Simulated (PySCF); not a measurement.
Question: What does the PBE0-D3(BJ)/def2-SVP structure of `F[C@@H]1C=CCC=C1C(F)(F)F` look like in three dimensions?

Answer: 
Z-matrix in Å and degrees, rows numbered from 1:
```
F 
C   1  1.3880
C   2  1.4931  1  109.02
C   3  1.3343  2  123.78  1  -125.41
C   4  1.4915  3  122.98  2    -0.20
C   5  1.4881  4  113.65  3     3.15
C   6  1.3366  5  123.37  4    -2.48
C   7  1.5027  2  116.14  1   -55.24
F   8  1.3325  7  112.12  2    70.34
F   8  1.3414  7  110.62  2   -49.18
F   8  1.3368  7  112.12  2  -168.95
H   2  1.1062  1  105.67  3   118.56
H   3  1.0936  2  115.45  1    54.08
H   4  1.0941  3  119.70  2   179.92
H   5  1.1070  4  110.22  3  -119.84
H   5  1.1064  4  110.06  3   126.06
H   6  1.0933  5  117.64  4   178.15
```

The 7 C–C bonds span 1.334 Å (C3=C4, drawn double) to 1.503 Å (C7–C8, drawn single), a spread of 0.169 Å. The 6-membered ring C2–C3–C4–C5–C6–C7 has internal angles of 112.9° to 123.8° (sum 720°, against 720° for a flat polygon); it is almost planar, 0.02 Å rms from its mean plane, widest ring torsion 4°. Of the pairs four or more bonds apart, F11···H17 is among the closest relative to their van der Waals radii: 2.32 Å, 87 % of the sum of Bondi's values. The 4 C–F bonds span 1.332 Å (C8–F9, drawn single) to 1.388 Å (F1–C2, drawn single), a spread of 0.056 Å.

Method: PySCF, PBE0-D3(BJ)/def2-SVP geometry optimisation, gas phase.

Point group: C1 (no symmetry element, even within 0.4 Å). Stationary, but not proved a minimum.

Timing: the PBE0-D3(BJ)/def2-SVP geometry optimisation behind this (17 atoms in its input) took 3.8 min (wall time) on one thread of Intel Xeon Platinum 8488C, with a peak memory of 0.79 GiB. The host was shared with other jobs.
